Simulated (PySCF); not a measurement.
How methods differ on the ionisation energy of At⁺

At⁺ [Xe] 4f14 5d10 6s2 6p4 (3P) → At²⁺ [Xe] 4f14 5d10 6s2 6p3 (4S), as a difference of total energies. Calculation: PySCF 2.14, in cc-pVTZ-PP with ECP60MDF; a scalar-relativistic core potential. Correlated levels: valence: 5s2 5p6 5d10 frozen. The calculations carry no spin-orbit coupling.

```
           method  ionisation energy (eV)  difference from reference (eV)
              UHF                  16.676                          -1.204
              PBE                  17.752                          -0.128
              LDA                  18.093                          +0.213
    MP2 (valence)                  17.276                          -0.604
SCS-MP2 (valence)                  17.332                          -0.548
   CCSD (valence)                  17.398                          -0.482
CCSD(T) (valence)                  17.418                          -0.462
```

Reference: 17.88 ± 0.02 eV (semi-empirical (NIST evaluation); NIST Atomic Spectra Database, ionization energies).

Spin-orbit coupling is strong in these open shells (close to jj coupling). The scalar numbers leave it out and a first-order estimate fails, so it can dominate the gap to the real levels.

Errors of the correlated levels include the incompleteness of this basis and the frozen core.
